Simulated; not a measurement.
Species: the technetium ion Tc+. Configuration: [Ar] 3d10 4s2 4p4 4d5 5s1 6s2 (not the ground configuration).

Calculated with a radial shooting solver on a logarithmic mesh with Libxc functionals: non-relativistic Kohn-Sham, PBE, spin-unpolarised, spherical densities, point nucleus; relativity is left out, which matters for an element this heavy.

Energy parts (Ry):
| part | energy |
|---|---|
| total | -8403.61851 |
| kinetic | 8399.86971 |
| electron-nucleus | -19915.37462 |
| Hartree | 3361.05832 |
| exchange-correlation | -249.17191 |

Orbitals (lengths in bohr, moments of r in powers of bohr; r(90%) holds 90 % of the orbital's charge):
orbital  occ.  eigenvalue (Ry)  r(90%)
1s          2        -1495.875  0.0631
2s          2        -211.6600   0.238
2p          6        -195.6115   0.215
3s          2        -38.61260   0.629
3p          6        -32.37534   0.635
3d         10        -20.92203   0.633
4s          2         -7.10458    1.54
4p          4         -5.23329    1.68
4d          5         -2.27349    2.19
5s          1         -1.43138    3.78
5p          0         -0.99343    4.51
6s          2         -0.46813    8.05
5d          0         -0.45277    6.92

The highest occupied level is 6s at -6.369 eV. The configuration is held as typed, so some empty levels lie below it. The density falls to 0.001 e/bohr^3 at r = 6.19 bohr. Summed over all electrons, <r^2> = 105.9 bohr^2, which gives a Langevin (diamagnetic) susceptibility term of -83.9 x 10^-6 cm^3/mol.

Timing: the calculation behind this needed 0.12 s (wall time) on one thread (processor not recorded).
